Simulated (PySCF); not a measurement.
PySCF job for CH₄BrFOSi, SMILES [Si](O)(F)(Br)C, HF/def2-TZVP. Geometry optimised at PBE0-D3(BJ)/def2-SVP. The structure was generated by enumeration, and PubChem lists no compound with its InChIKey, so it may never have been made. Other conformers were not sampled.

```python
import numpy as np
from pyscf import gto, scf, dft, lo
from pyscf.data import radii
from pyscf.prop.polarizability import rks as pol

mol = gto.M(
    atom='''
    C     2.00711679   -0.20282273   -1.03080739
    Si    0.18486560   -0.13140600   -0.79204833
    O    -0.49972463   -1.52098545   -1.33522191
    F    -0.44128854    1.12762254   -1.59635359
    Br   -0.35354995    0.21109635    1.33556369
    H     2.43823878   -1.02667950   -0.44400616
    H     2.47356231    0.73958924   -0.70965254
    H     2.23971567   -0.36869841   -2.09380761
    H    -1.43869397   -1.65668220   -1.17478458
    ''',
    basis='def2-TZVP',
    charge=0,
    spin=0,
    max_memory=1600,
    verbose=4,
)
mf = scf.RHF(mol).density_fit(auxbasis='def2-universal-jkfit')
mf.conv_tol = 1e-10
mf.max_cycle = 100
mf.kernel()
mf.analyze()

# [left out here: the lines that compute and print the populations, bond orders and multipoles]
```

Program output:

```
PySCF version 2.14.0

[INPUT] verbose = 4
[INPUT] num. atoms = 9
[INPUT] num. electrons = 76
[INPUT] charge = 0
[INPUT] spin (= nelec alpha-beta = 2S) = 0
[INPUT] symmetry False subgroup None
[INPUT] Mole.unit = angstrom
[INPUT] Symbol           X                Y                Z      unit          X                Y                Z       unit  Magmom
[INPUT]  1 C      2.007116790000  -0.202822730000  -1.030807390000 AA    3.792901033116  -0.383279411537  -1.947943654278 Bohr   0.0
[INPUT]  2 Si     0.184865600000  -0.131406000000  -0.792048330000 AA    0.349345353853  -0.248321351125  -1.496754421119 Bohr   0.0
[INPUT]  3 O     -0.499724630000  -1.520985450000  -1.335221910000 AA   -0.944342688400  -2.874245939948  -2.523203725419 Bohr   0.0
[INPUT]  4 F     -0.441288540000   1.127622540000  -1.596353590000 AA   -0.833914482509   2.130897772486  -3.016671083066 Bohr   0.0
[INPUT]  5 Br    -0.353549950000   0.211096350000   1.335563690000 AA   -0.668112576854   0.398914287395   2.523849596014 Bohr   0.0
[INPUT]  6 H      2.438238780000  -1.026679500000  -0.444006160000 AA    4.607603520494  -1.940143072705  -0.839050040020 Bohr   0.0
[INPUT]  7 H      2.473562310000   0.739589240000  -0.709652540000 AA    4.674355317947   1.397621108275  -1.341048944202 Bohr   0.0
[INPUT]  8 H      2.239715670000  -0.368698410000  -2.093807610000 AA    4.232449213197  -0.696739017463  -3.956722940430 Bohr   0.0
[INPUT]  9 H     -1.438693970000  -1.656682200000  -1.174784580000 AA   -2.718737580363  -3.130675633442  -2.220021111562 Bohr   0.0

nuclear repulsion = 442.861026332865
number of shells = 78
number of NR pGTOs = 336
number of NR cGTOs = 202
basis = def2-TZVP
ecp = {}


[settings echo left out]
init E= -3075.44106357648
  HOMO = -0.368413449804867  LUMO = 0.0513847274057526  gap/eV = 11.42329
cycle= 1 E= -3076.04922544388  delta_E= -0.608  |g|= 0.701  |ddm|= 2.34
  HOMO = -0.431657000196874  LUMO = 0.111792439759553  gap/eV = 14.78801
cycle= 2 E= -3076.12335884459  delta_E= -0.0741  |g|= 0.422  |ddm|= 0.597
  HOMO = -0.427609296601991  LUMO = 0.119982503854373  gap/eV = 14.90073
cycle= 3 E= -3076.15142649555  delta_E= -0.0281  |g|= 0.0535  |ddm|= 0.209
  HOMO = -0.430063363970843  LUMO = 0.125095356248525  gap/eV = 15.10664
cycle= 4 E= -3076.15237533116  delta_E= -0.000949  |g|= 0.0123  |ddm|= 0.0653
  HOMO = -0.430251534785318  LUMO = 0.124333997661389  gap/eV = 15.09104
cycle= 5 E= -3076.15243427387  delta_E= -5.89e-05  |g|= 0.00342  |ddm|= 0.0168
  HOMO = -0.430265924381994  LUMO = 0.12451227137922  gap/eV = 15.09628
cycle= 6 E= -3076.15244012677  delta_E= -5.85e-06  |g|= 0.00111  |ddm|= 0.00489
  HOMO = -0.430345074824292  LUMO = 0.124467776949464  gap/eV = 15.09723
cycle= 7 E= -3076.15244084346  delta_E= -7.17e-07  |g|= 0.000361  |ddm|= 0.00179
  HOMO = -0.430392190869572  LUMO = 0.124475565549061  gap/eV = 15.09872
cycle= 8 E= -3076.15244092221  delta_E= -7.88e-08  |g|= 0.000125  |ddm|= 0.000611
  HOMO = -0.430389043553488  LUMO = 0.124475563544937  gap/eV = 15.09864
cycle= 9 E= -3076.15244092963  delta_E= -7.42e-09  |g|= 3.09e-05  |ddm|= 0.000188
  HOMO = -0.430390346507536  LUMO = 0.124476396623592  gap/eV = 15.09869
cycle= 10 E= -3076.15244093016  delta_E= -5.28e-10  |g|= 1.2e-05  |ddm|= 5.61e-05
  HOMO = -0.430391507584219  LUMO = 0.124476384568812  gap/eV = 15.09872
cycle= 11 E= -3076.15244093021  delta_E= -5.18e-11  |g|= 3.29e-06  |ddm|= 1.57e-05
  HOMO = -0.430391320901395  LUMO = 0.124476425222234  gap/eV = 15.09872
Extra cycle  E= -3076.15244093021  delta_E= 1.82e-12  |g|= 1.71e-06  |ddm|= 4.73e-06
converged SCF energy = -3076.15244093021
**** SCF Summaries ****
Total Energy =                       -3076.152440930209195
Nuclear Repulsion Energy =             442.861026332864697
One-electron Energy =                -5164.232955684451554
Two-electron Energy =                 1645.219488421377946
Two-electron Coulomb Energy =         1780.404404520000980
DFT Exchange-Correlation Energy =     -135.184916098623034
HOMO-LUMO gap [eV] =                    15.098720429817412
**** MO energy ****
MO #1   energy= -490.019049849407  occ= 2
MO #2   energy= -68.8664142440858  occ= 2
MO #3   energy= -65.1620888525496  occ= 2
MO #4   energy= -58.5168290666364  occ= 2
MO #5   energy= -58.5161720061417  occ= 2
MO #6   energy= -58.5161507660257  occ= 2
MO #7   energy= -26.290600943135   occ= 2
MO #8   energy= -20.5831747845118  occ= 2
MO #9   energy= -11.2309511849222  occ= 2
MO #10  energy= -9.83578237977297  occ= 2
MO #11  energy= -7.44612582114402  occ= 2
MO #12  energy= -7.44233743440527  occ= 2
MO #13  energy= -7.44222317880505  occ= 2
MO #14  energy= -6.20426210987733  occ= 2
MO #15  energy= -4.31241130850783  occ= 2
MO #16  energy= -4.31200142088746  occ= 2
MO #17  energy= -4.31094211120371  occ= 2
MO #18  energy= -3.18785478188629  occ= 2
MO #19  energy= -3.18588034175116  occ= 2
MO #20  energy= -3.18573658744658  occ= 2
MO #21  energy= -3.18115396446345  occ= 2
MO #22  energy= -3.18115152528078  occ= 2
[...]
pop of  0 C 3dx2-y2       0.00417
pop of  0 C 4dxy          0.00075
pop of  0 C 4dyz          0.00009
pop of  0 C 4dz^2         0.00023
pop of  0 C 4dxz          0.00067
pop of  0 C 4dx2-y2       0.00012
pop of  0 C 4f-3          0.00005
pop of  0 C 4f-2          0.00002
pop of  0 C 4f-1          0.00023
pop of  0 C 4f+0          0.00098
pop of  0 C 4f+1          0.00033
pop of  0 C 4f+2          0.00014
pop of  0 C 4f+3          0.00113
pop of  1 Si 1s           2.00000
pop of  1 Si 2s           1.99983
pop of  1 Si 3s           0.78555
pop of  1 Si 4s           0.00730
pop of  1 Si 5s           0.00022
pop of  1 Si 2px          1.99999
pop of  1 Si 2py          1.99999
pop of  1 Si 2pz          1.99999
pop of  1 Si 3px          0.61490
pop of  1 Si 3py          0.42502
pop of  1 Si 3pz          0.50873
pop of  1 Si 4px          0.00954
pop of  1 Si 4py          0.01031
pop of  1 Si 4pz          0.01344
pop of  1 Si 5px          0.00180
pop of  1 Si 5py          0.00279
pop of  1 Si 5pz          0.00076
pop of  1 Si 6px          0.00003
pop of  1 Si 6py          0.00007
pop of  1 Si 6pz          0.00002
pop of  1 Si 3dxy         0.00938
pop of  1 Si 3dyz         0.01239
pop of  1 Si 3dz^2        0.01828
pop of  1 Si 3dxz         0.00943
pop of  1 Si 3dx2-y2      0.01540
pop of  1 Si 4dxy         0.00366
pop of  1 Si 4dyz         0.00371
pop of  1 Si 4dz^2        0.00383
pop of  1 Si 4dxz         0.00226
pop of  1 Si 4dx2-y2      0.00419
pop of  1 Si 4f-3         0.00188
pop of  1 Si 4f-2         0.00058
pop of  1 Si 4f-1         0.00244
pop of  1 Si 4f+0         0.00168
pop of  1 Si 4f+1         0.00122
pop of  1 Si 4f+2         0.00091
pop of  1 Si 4f+3         0.00109
pop of  2 O 1s            1.99999
pop of  2 O 2s            1.63008
pop of  2 O 3s            0.00228
pop of  2 O 4s            0.00157
pop of  2 O 5s            0.00009
pop of  2 O 2px           1.49499
pop of  2 O 2py           1.76044
pop of  2 O 2pz           1.87388
pop of  2 O 3px           0.00335
pop of  2 O 3py           0.00353
pop of  2 O 3pz           0.00464
pop of  2 O 4px           0.00178
pop of  2 O 4py           0.00306
pop of  2 O 4pz           0.00176
pop of  2 O 3dxy          0.00180
pop of  2 O 3dyz          0.00344
pop of  2 O 3dz^2         0.00262
pop of  2 O 3dxz          0.00142
pop of  2 O 3dx2-y2       0.00469
pop of  2 O 4dxy          0.00029
pop of  2 O 4dyz          0.00045
pop of  2 O 4dz^2         0.00027
pop of  2 O 4dxz          0.00012
pop of  2 O 4dx2-y2       0.00027
pop of  2 O 4f-3          0.00016
pop of  2 O 4f-2          0.00013
pop of  2 O 4f-1          0.00012
pop of  2 O 4f+0          0.00020
pop of  2 O 4f+1          0.00020
pop of  2 O 4f+2          0.00006
pop of  2 O 4f+3          0.00042
pop of  3 F 1s            1.99999
pop of  3 F 2s            1.84640
pop of  3 F 3s            0.00217
pop of  3 F 4s            0.00061
pop of  3 F 5s            0.00007
pop of  3 F 2px           1.92375
pop of  3 F 2py           1.85919
pop of  3 F 2pz           1.90603
pop of  3 F 3px           0.00265
pop of  3 F 3py           0.00089
pop of  3 F 3pz           0.00172
pop of  3 F 4px           0.00135
pop of  3 F 4py           0.00241
pop of  3 F 4pz           0.00158
pop of  3 F 3dxy          0.00219
pop of  3 F 3dyz          0.00289
pop of  3 F 3dz^2         0.00120
pop of  3 F 3dxz          0.00111
pop of  3 F 3dx2-y2       0.00187
pop of  3 F 4dxy          0.00036
pop of  3 F 4dyz          0.00047
pop of  3 F 4dz^2         0.00018
pop of  3 F 4dxz          0.00018
pop of  3 F 4dx2-y2       0.00029
pop of  3 F 4f-3          0.00003
pop of  3 F 4f-2          0.00007
pop of  3 F 4f-1          0.00005
pop of  3 F 4f+0          0.00004
pop of  3 F 4f+1          0.00001
pop of  3 F 4f+2          0.00005
pop of  3 F 4f+3          0.00005
pop of  4 Br 1s           1.99997
pop of  4 Br 2s           1.99949
pop of  4 Br 3s           1.99857
pop of  4 Br 4s           1.89375
pop of  4 Br 5s           0.00204
pop of  4 Br 6s           0.00197
pop of  4 Br 2px          1.99999
pop of  4 Br 2py          1.99999
pop of  4 Br 2pz          1.99999
pop of  4 Br 3px          1.99992
pop of  4 Br 3py          1.99992
pop of  4 Br 3pz          1.99987
pop of  4 Br 4px          1.91631
pop of  4 Br 4py          1.92916
pop of  4 Br 4pz          1.54713
pop of  4 Br 5px          0.00195
pop of  4 Br 5py          0.00084
pop of  4 Br 5pz          0.00217
pop of  4 Br 6px          0.00050
pop of  4 Br 6py          0.00053
pop of  4 Br 6pz          0.00153
pop of  4 Br 3dxy         1.99997
pop of  4 Br 3dyz         1.99997
pop of  4 Br 3dz^2        1.99996
pop of  4 Br 3dxz         1.99997
pop of  4 Br 3dx2-y2      1.99997
pop of  4 Br 4dxy         0.00046
pop of  4 Br 4dyz         0.00340
pop of  4 Br 4dz^2        0.01252
pop of  4 Br 4dxz         0.00471
pop of  4 Br 4dx2-y2      0.00033
pop of  4 Br 5dxy         0.00012
pop of  4 Br 5dyz         0.00037
pop of  4 Br 5dz^2        0.00036
pop of  4 Br 5dxz         0.00053
pop of  4 Br 5dx2-y2      0.00013
pop of  4 Br 6dxy         0.00001
pop of  4 Br 6dyz         0.00003
pop of  4 Br 6dz^2        0.00011
pop of  4 Br 6dxz         0.00003
pop of  4 Br 6dx2-y2      0.00001
pop of  4 Br 4f-3         0.00001
pop of  4 Br 4f-2         0.00012
pop of  4 Br 4f-1         0.00049
pop of  4 Br 4f+0         0.00110
pop of  4 Br 4f+1         0.00068
pop of  4 Br 4f+2         0.00011
pop of  4 Br 4f+3         0.00000
pop of  5 H 1s            0.86431
pop of  5 H 2s            0.00420
pop of  5 H 3s            0.00183
pop of  5 H 2px           0.00033
pop of  5 H 2py           0.00063
pop of  5 H 2pz           0.00029
pop of  6 H 1s            0.86629
pop of  6 H 2s            0.00429
pop of  6 H 3s            0.00182
pop of  6 H 2px           0.00037
pop of  6 H 2py           0.00079
pop of  6 H 2pz           0.00008
pop of  7 H 1s            0.86588
pop of  7 H 2s            0.00429
pop of  7 H 3s            0.00180
pop of  7 H 2px           0.00016
pop of  7 H 2py           0.00003
pop of  7 H 2pz           0.00104
pop of  8 H 1s            0.61567
pop of  8 H 2s            0.00806
pop of  8 H 3s            0.00565
pop of  8 H 2px           0.00107
pop of  8 H 2py           0.00128
pop of  8 H 2pz           0.00129
 [note: PySCF takes these on meta-Lowdin orbitals]
 ** Mulliken atomic charges  **
charge of    0C =     -0.59687
charge of    1Si =      1.52736
charge of    2O =     -0.79812
charge of    3F =     -0.55987
charge of    4Br =     -0.32106
charge of    5H =      0.12841
charge of    6H =      0.12635
charge of    7H =      0.12680
charge of    8H =      0.36699
Dipole moment(X, Y, Z, Debye):  0.54646, -1.01237, -0.24686
Mulliken charges [-0.5063  1.0741 -0.6351 -0.4055 -0.3012  0.139   0.1382  0.1386  0.3583] spin [0. 0. 0. 0. 0. 0. 0. 0. 0.]
lowdin charges [-0.4095 -0.1715 -0.1313 -0.0516  0.1758  0.1332  0.132   0.1332  0.1897] spin [0. 0. 0. 0. 0. 0. 0. 0. 0.]
meta_lowdin charges [-0.5969  1.5274 -0.7981 -0.5599 -0.3211  0.1284  0.1264  0.1268  0.367 ] spin [0. 0. 0. 0. 0. 0. 0. 0. 0.]
IAO charges [-0.7394  1.6422 -0.8482 -0.5889 -0.3171  0.1566  0.1544  0.1547  0.3857] spin [0. 0. 0. 0. 0. 0. 0. 0. 0.]
bond order C1-Si2: Mayer 1.048, Wiberg (Lowdin) 1.204
bond order Si2-O3: Mayer 1.133, Wiberg (Lowdin) 1.642
bond order Si2-F4: Mayer 0.971, Wiberg (Lowdin) 1.594
bond order Si2-Br5: Mayer 1.068, Wiberg (Lowdin) 1.683
bond order C1-H6: Mayer 0.948, Wiberg (Lowdin) 0.896
bond order C1-H7: Mayer 0.952, Wiberg (Lowdin) 0.897
bond order C1-H8: Mayer 0.950, Wiberg (Lowdin) 0.894
bond order Si2-H9: Mayer 0.029, Wiberg (Lowdin) 0.106
bond order O3-H9: Mayer 0.857, Wiberg (Lowdin) 1.012
dipole / D [ 0.5465 -1.0124 -0.2469] traceless quadrupole (Buckingham) / D A [[ 7.9893  4.6252 -1.0218]
 [ 4.6252 -3.8689  1.3924]
 [-1.0218  1.3924 -4.1205]]
ESP charges [-0.6975  0.8686 -0.6614 -0.3205 -0.2197  0.1873  0.1854  0.2308  0.4269]
Isotropic polarizability 52.0416153546
Polarizability anisotropy 10.1297035183
 [note: PySCF forms this from the diagonal elements alone, in the input axes; the off-diagonal ones (xy 0.25, xz -5.22, yz 3.24 bohr^3) are left out, so the true, rotation-invariant anisotropy is larger]
```

Self-consistency was reached.
